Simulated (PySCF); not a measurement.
# J couplings in C₅H₅F₃

Geometry (Å), atoms numbered from 1 in this order:
```xyz
13

C     2.6748   -0.5524   -0.3736
C     1.3345   -0.0267   -0.3252
C     0.2227    0.4218   -0.3208
C    -1.1332    0.9266   -0.2452
F    -1.3070    1.7299    0.8666
C    -2.1753   -0.2075   -0.1690
F    -2.4797   -0.6339   -1.4166
F    -1.7188   -1.2837    0.5020
H     3.3716    0.1776    0.0360
H     2.7318   -1.4689    0.2118
H     2.9495   -0.7687   -1.4050
H    -1.3744    1.5503   -1.1189
H    -3.1009    0.1362    0.3192
```

Couplings: B3LYP/pcJ-1 (spin–dipole term only in couplings to heteroatoms) in PySCF 2.14.0 with density-fitted response routines, geometry GFN2-xTB; gas phase, one conformer, non-relativistic. Couplings are averaged over pairs made equivalent by symmetry, fast rotation or ring inversion, so a value needn't be that of the named pair in this geometry, while other rotamers aren't included; one pair stands for each set, and the list holds a selection of those of at least 1.5 Hz over up to four bonds. One-bond C–F couplings come out tens of Hz too large with common functionals.

Isotopes: $^{13}$C, $^{19}$F, $^{1}$H.

```csv
pair,bonds,J (Hz)
"C1, C2",1,72.5
"C1, H9",1,?
"C2, C3",1,205.2
"C3, C4",1,91.6
"C4, F5",1,-229.8
"C4, C6",1,54.8
"C4, H12",1,162.4
"C6, F7",1,-301.4
"C6, F8",1,?
"C6, H13",1,192.6
"C2, H9",2,-11.7
"C3, C6",2,-3.3
"C3, H12",2,-7.5
"C4, H13",2,?
"F5, C6",2,?
"C6, H12",2,-1.7
"F7, H13",2,?
"H9, H10",2,?
"C2, C6",3,1.6
"C2, H12",3,4.3
"C3, F8",3,5.5
"C3, H9",3,5.1
"C3, H13",3,?
"F5, H13",3,8.5
"F7, H12",3,?
"F8, H12",3,16.5
```

**Question.** Estimate the withheld couplings, with signs.

**Answer.** 
- $^{1}J$(C1,H9) = 137.9 Hz (bond length 1.089 Å, sp3 carbon)
- $^{1}J$(C6,F8) = -315.2 Hz (bond length 1.348 Å)
- $^{2}J$(C4,H13) = 3.6 Hz (angle at C6 111°)
- $^{2}J$(F5,C6) = 39.7 Hz (angle at C4 108°)
- $^{2}J$(F7,H13) = 58.2 Hz (angle at C6 109°)
- $^{2}J$(H9,H10) = -17.3 Hz
- $^{3}J$(C3,H13) = 4.4 Hz (dihedral angle 155°)
- $^{3}J$(F7,H12) = 5.2 Hz (dihedral angle 38°)

Time and hardware: the B3LYP/pcJ-1 indirect spin-spin coupling run behind this (13 atoms in its input) needed 1.8 min on one thread (processor not recorded).
